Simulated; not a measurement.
The gradient vanishes at this geometry of [PH4]−.

```xyz
5

P      0.0000     0.0000     0.4330
H      1.6777     0.0000     0.2155
H      0.0000     1.1010    -0.4319
H     -1.6777     0.0000     0.2155
H      0.0000    -1.1010    -0.4319
```
Charge -1, spin multiplicity 1.

### Question
Minimum or saddle, according to Hartree-Fock/def2-TZVPD, restricted?

### Answer
Minimum. Harmonic wavenumbers (cm⁻¹): 316, 799, 1022, 1045, 1276, 1278, 1359, 2491, 2517.
